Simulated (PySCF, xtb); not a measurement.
Al(H)3(OMe2) (C₂H₉AlO), SMILES COC.[AlH3] (of its parts, which are bonded in the computed structure), neutral, multiplicity 1.

GFN2-xTB (xtb) at its own geometry gives an orbital gap of 6.23 eV and a dipole moment of 5.51 D.

Geometry: PBE0-D3(BJ)/def2-SVP.

Problem. What does PBE/def2-TZVP (PySCF) give? (The exact figures need the calculation; the answer reports its results.)

Solution. gap 5.42 eV (levels -6.12 and -0.70 eV), dipole 4.95 D.
